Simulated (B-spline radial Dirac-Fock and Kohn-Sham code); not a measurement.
**Relativistic shifts of the levels of Ra²⁴⁺**

System: radium as Ra²⁴⁺, 1s2 2s2 2p6 3s2 3p6 3d10 4s2 4p6 4d10 4f14 5s2 5p2.

Both columns are ΔSCF binding energies of the configuration average from an atomic code on a B-spline grid: non-relativistic Hartree-Fock with a point nucleus, and Dirac-Fock with a finite nucleus and the Coulomb interaction alone, averaged over the two j levels with weights 2j+1.

```tsv
shell	Hartree-Fock (eV)	Dirac-Fock (eV)	shift (eV)	shift (%)
1s	92745.6	105176.0	+12430.45	+13.40
2s	16543.5	19950.9	+3407.36	+20.60
2p	15975.2	17146.9	+1171.61	+7.33
3s	4581.8	5457.8	+876.00	+19.12
3p	4307.3	4646.5	+339.12	+7.87
3d	3801.7	3782.2	-19.54	-0.51
4s	1570.4	1810.2	+239.89	+15.28
4p	1443.8	1535.2	+91.39	+6.33
4d	1211.8	1208.4	-3.34	-0.28
4f	893.1	869.5	-23.56	-2.64
5s	709.4	780.1	+70.71	+9.97
5p	661.0	687.8	+26.79	+4.05
```

Relativity binds 1s, 2s, 2p, 3s, 3p, 4s, 4p, 5s, 5p more strongly, among those listed most of all 2s in relative terms, and 3d, 4d, 4f more weakly, because the contracted s and p shells screen the nucleus better.

Values without a named source are computed, but for edge energies of neutral atoms, which are taken from tables.
